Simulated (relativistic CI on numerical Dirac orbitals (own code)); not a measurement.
**What each ingredient does to the levels of Ac⁶⁶⁺**

Base calculation: Dirac-Coulomb-Breit CI, separate exchange-only KLI orbitals for each configuration, model QED, unscaled Slater integrals.

CI space (outside the closed core [Ne]): 3s2.3p6.3d5, 3s2.3p5.3d6, 3s2.3p4.3d7, 3s.3p6.3d6, 3p6.3d7, 3s.3p5.3d7, 3s2.3p6.3d4.4s, 3s2.3p6.3d4.4p, 3s2.3p4.3d6.4s, 3s2.3p5.3d5.4s, 3s2.3p6.3d4.4f, 3s2.3p6.3d3.4s2, 3s.3p6.3d5.4s. Levels of other configurations are missing.

Variants: (1) P86 correlation estimate; (2) only the first 3 configurations; (3) only the first configuration. Shifts of the energy above 3s2.3p6.3d5 2D_5/2, in eV, for the lowest level and the first level of each name with at least 55 % of one term (blank where a level changes its place among those of its configuration and J or its character, or is not in the variant):

```tsv
Level	Base	Δ(1)	Δ(2)	Δ(3)
3s2.3p6.3d5 2D_5/2	0.000	0.000	0.000	0.000
3s2.3p6.3d5 2D_3/2	213.454	0.000	-0.017	+0.742
3s2.3p6.3d5 4G_9/2	335.250	-0.001	-0.164	-1.791
3s2.3p6.3d5 2I_13/2	338.125	-0.002	-0.395	-2.612
3s2.3p6.3d5 4D_1/2	343.291	-0.001	+0.074	-0.847
3s2.3p6.3d5 2G_7/2	354.684	-0.001	+0.079	-1.015
3s2.3p6.3d5 4F_5/2	358.282	0.000	-0.104	-0.415
3s2.3p6.3d5 2P_3/2	398.199	0.000	+0.228	+0.467
3s2.3p5.3d6 4H°_13/2	729.287	+0.414	-0.174	
3s2.3p5.3d6 4I°_15/2	739.139	+0.414	-0.430
```

At this charge energies of transitions that change n are usually good to better than 1 %, and those within a shell (Δn = 0) to a few per cent.

Ionisation energy from the two ground configurations alone: base 7597.26 eV; P86 correlation estimate 7599.4 eV. The NIST ASD value (theoretical) is 7600 eV.

LS names give the leading component of a level, which can be under half, so a name can repeat, a term be missing and a line seem to break the LS rules.

Time and hardware: 4 timed runs behind this took 0.07 to 2 s of wall time each, on one thread (processor not recorded).
